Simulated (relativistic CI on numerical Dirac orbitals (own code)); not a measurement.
# Inner-shell lines of Rh9+

Computed by Dirac-Coulomb-Breit CI, orbitals from a KLI potential per configuration, a model potential for QED, unscaled Slater integrals (own radial code, finite nucleus).

CI space (outside the closed core [Ar] 4s2 4p6): 3d10, 3d9 4f, 3d9 5p, 3d9 5f. Levels of other configurations are missing.

The table holds the strongest lines. The upper levels have an inner-shell vacancy. Auger decay, open to those above the ionisation limit, is not computed, and radiative decays to configurations outside the model are missing too. Absolute energies can be off by a few tenths of a per cent, and with unscaled integrals term splittings come out 10 to 25 % too wide, so close lines can change order. LS names give the leading component, which can be well under half, for lower levels too. Brackets number the levels in order of energy.

```csv
λ (Å),Upper,Lower,A (s⁻¹),gA (s⁻¹)
32.082,3d9 5p 1P°_1 [5],3d10 1S_0 [1],8.17e+10,2.45e+11
32.0555,3d9 4f 3P°_1 [9],3d10 1S_0 [1],6.04e+10,1.81e+11
31.8599,3d9 4f 3D°_1 [19],3d10 1S_0 [1],9.72e+11,2.91e+12
31.7932,3d9 5p 1P°_1 [21],3d10 1S_0 [1],6.05e+10,1.82e+11
31.6924,3d9 5p 3D°_1 [24],3d10 1S_0 [1],3.90e+08,1.17e+09
31.4021,3d9 4f 1P°_1 [33],3d10 1S_0 [1],3.74e+12,1.12e+13
29.1278,3d9 5f 3P°_1 [35],3d10 1S_0 [1],1.12e+10,3.37e+10
29.0301,3d9 5f 3D°_1 [45],3d10 1S_0 [1],1.12e+12,3.36e+12
28.7032,3d9 5f 1P°_1 [53],3d10 1S_0 [1],2.13e+12,6.38e+12
```

Timing: the calculation behind this took 0.17 s of wall time on one thread (processor not recorded).
